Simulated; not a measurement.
Charge is removed step by step from the 6d down level of neutral darmstadtium, starting from [Rn] 5f14 6d(up 5, down 4) 7s1. Calculated with a radial shooting solver on a logarithmic mesh with Libxc functionals: scalar-relativistic Kohn-Sham, LDA (Slater exchange, Perdew-Wang correlation), spin-polarised, spherical densities, point nucleus; open shells are filled with parallel spins first (spin-orbit coupling, left out, can overturn this in heavy ions).

[
 {"removed (e)": "0", "E - E(0) (eV)": "0.000", "eigenvalue (eV)": "-5.480", "E minus straight line (eV)": "0.000"},
 {"removed (e)": "0.1", "E - E(0) (eV)": "0.590", "eigenvalue (eV)": "-6.326", "E minus straight line (eV)": "-0.402"},
 {"removed (e)": "0.2", "E - E(0) (eV)": "1.266", "eigenvalue (eV)": "-7.189", "E minus straight line (eV)": "-0.718"},
 {"removed (e)": "0.3", "E - E(0) (eV)": "2.029", "eigenvalue (eV)": "-8.066", "E minus straight line (eV)": "-0.948"},
 {"removed (e)": "0.4", "E - E(0) (eV)": "2.880", "eigenvalue (eV)": "-8.959", "E minus straight line (eV)": "-1.089"},
 {"removed (e)": "0.5", "E - E(0) (eV)": "3.821", "eigenvalue (eV)": "-9.866", "E minus straight line (eV)": "-1.140"},
 {"removed (e)": "0.6", "E - E(0) (eV)": "4.854", "eigenvalue (eV)": "-10.786", "E minus straight line (eV)": "-1.100"},
 {"removed (e)": "0.7", "E - E(0) (eV)": "5.979", "eigenvalue (eV)": "-11.720", "E minus straight line (eV)": "-0.967"},
 {"removed (e)": "0.8", "E - E(0) (eV)": "7.198", "eigenvalue (eV)": "-12.666", "E minus straight line (eV)": "-0.740"},
 {"removed (e)": "0.9", "E - E(0) (eV)": "8.512", "eigenvalue (eV)": "-13.624", "E minus straight line (eV)": "-0.418"},
 {"removed (e)": "1", "E - E(0) (eV)": "9.923", "eigenvalue (eV)": "-14.595", "E minus straight line (eV)": "0.000"}
]

Removing the whole electron costs 9.923 eV by Delta-SCF, against 5.480 eV from minus the eigenvalue at the starting occupation. Slater's transition state (half an electron removed) gives 9.866 eV. Integrating minus the eigenvalue over the occupation (Janak's theorem) gives 9.923 eV. In this scalar-relativistic scheme the density is built from large components alone, so the theorem holds only approximately. The mean slope of the eigenvalue, de/dn, is 9.11 eV per electron.

Timing: 11 timed runs behind this took 0.56 to 0.67 s of wall time each (median 0.6 s), on one thread (processor not recorded).
